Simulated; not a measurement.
All-electron atom: Ds in [Hg] 5f14 6p5.75 6d9.25 7s1 (fractional occupations, a model configuration).

Calculated with a radial shooting solver on a logarithmic mesh with Libxc functionals: Dirac Kohn-Sham, PBE, spin-unpolarised, spherical densities, point nucleus; open shells fill j = l - 1/2 first.

Energy parts (eV):
total: -1229799.01
kinetic: 1757373.68
electron-nucleus: -3409472.69
Hartree: 440807.06
exchange-correlation: -18507.06

Orbitals (lengths in bohr, moments of r in powers of bohr; r(90%) holds 90 % of the orbital's charge):
| orbital | occ. | eigenvalue (eV) | r(90%) | <r> | small-component weight |
|---|---|---|---|---|---|
| 1s1/2 | 2 | -183489.0 | 0.0192 | 0.01008 | 1.99e-01 |
| 2s1/2 | 2 | -36951.68 | 0.0669 | 0.04145 | 4.89e-02 |
| 2p1/2 | 2 | -35762.88 | 0.0568 | 0.03247 | 4.90e-02 |
| 2p3/2 | 4 | -25929.55 | 0.0743 | 0.04557 | 3.74e-02 |
| 3s1/2 | 2 | -9835.016 | 0.163 | 0.1098 | 1.71e-02 |
| 3p1/2 | 2 | -9309.579 | 0.156 | 0.1020 | 1.71e-02 |
| 3p3/2 | 4 | -6940.741 | 0.188 | 0.1253 | 1.36e-02 |
| 3d3/2 | 4 | -6199.133 | 0.167 | 0.1069 | 1.35e-02 |
| 3d5/2 | 6 | -5787.535 | 0.175 | 0.1133 | 1.28e-02 |
| 4s1/2 | 2 | -2772.585 | 0.338 | 0.2359 | 6.62e-03 |
| 4p1/2 | 2 | -2527.230 | 0.337 | 0.2322 | 6.50e-03 |
| 4p3/2 | 4 | -1857.536 | 0.397 | 0.2751 | 5.17e-03 |
| 4d3/2 | 4 | -1499.053 | 0.394 | 0.2667 | 4.94e-03 |
| 4d5/2 | 6 | -1389.478 | 0.409 | 0.2782 | 4.66e-03 |
| 4f5/2 | 6 | -918.4419 | 0.393 | 0.2577 | 4.31e-03 |
| 4f7/2 | 8 | -886.4659 | 0.400 | 0.2631 | 4.20e-03 |
| 5s1/2 | 2 | -700.2234 | 0.660 | 0.4690 | 2.47e-03 |
| 5p1/2 | 2 | -594.0468 | 0.679 | 0.4788 | 2.35e-03 |
| 5p3/2 | 4 | -405.5925 | 0.799 | 0.5641 | 1.81e-03 |
| 5d3/2 | 4 | -257.5298 | 0.865 | 0.5997 | 1.57e-03 |
| 5d5/2 | 6 | -230.7419 | 0.903 | 0.6258 | 1.46e-03 |
| 6s1/2 | 2 | -118.6652 | 1.37 | 0.9737 | 7.04e-04 |
| 6p1/2 | 2 | -82.2633 | 1.50 | 1.050 | 6.04e-04 |
| 5f5/2 | 6 | -58.1642 | 1.13 | 0.7448 | 1.02e-03 |
| 5f7/2 | 8 | -52.8104 | 1.16 | 0.7634 | 9.82e-04 |
| 6p3/2 | 3.75 | -45.4750 | 1.86 | 1.298 | 3.98e-04 |
| 7s1/2 | 1 | -8.1823 | 3.89 | 2.633 | 9.09e-05 |
| 6d3/2 | 4 | -7.3765 | 2.82 | 1.832 | 2.00e-04 |
| 6d5/2 | 5.25 | -4.9501 | 3.17 | 2.023 | 1.65e-04 |

The highest occupied level is 6d5/2 at -4.950 eV. Summed over all electrons, <r^2> = 80.06 bohr^2, which gives a Langevin (diamagnetic) susceptibility term of -63.4 x 10^-6 cm^3/mol.

The run behind this needed 0.25 s of wall time on one thread (processor not recorded).
